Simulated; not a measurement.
Series Cp2HfX2: PBE-D4/def2-SVP single points on relaxed structures, gas phase. Core potentials for Hf, no spin–orbit coupling. Binding counts from free atoms in the multiplicity of their measured ground term, without zero-point energy. Names give formal oxidation states. The structures are stationary points that may keep the symmetry of their start. Remarks come from the PBE and PBE0 runs and from stability tests at other levels; not every state was tested.

```csv
species,atoms,state,geometry,HOMO (eV),LUMO (eV),gap (eV),binding per atom (eV),point group (within 0.1 Å),remarks
HfCp2Br2 (C10H10Br2Hf),23,singlet,PBE-D4/def2-SVP,-5.79,-2.56,3.23,5.11,–,–
HfCp2(OH)2 (C10H12HfO2),25,singlet,PBE-D4/def2-SVP,-5.52,-1.03,4.49,5.14,C2,–
HfCp2(CN)2 (C12H10HfN2),25,singlet,PBE-D4/def2-SVP,-6.75,-3.53,3.21,5.44,–,–
HfCp2(NCS)2 (C12H10HfN2S2),27,singlet,PBE-D4/def2-SVP,-5.61,-2.84,2.77,5.36,–,–
HfCp2Ph2 (C22H20Hf),43,singlet,r2SCAN-D4/def2-SVP,-5.50,-2.19,3.31,5.34,–,restricted SCF unstable in HF
```

The gap (eV) runs from 2.77 (HfCp2(NCS)2) to 4.49 (HfCp2(OH)2).

Run times: 21 of the runs behind this (inputs of 23 to 43 atoms) took 2.1 to 55 s of wall time each (median 10 s), on 2 to 4 threads of various AMD EPYC and Arm Neoverse processors, plus one NVIDIA H100 GPU for 9 of the runs. The hosts and some GPUs were shared, and the program was a development build.
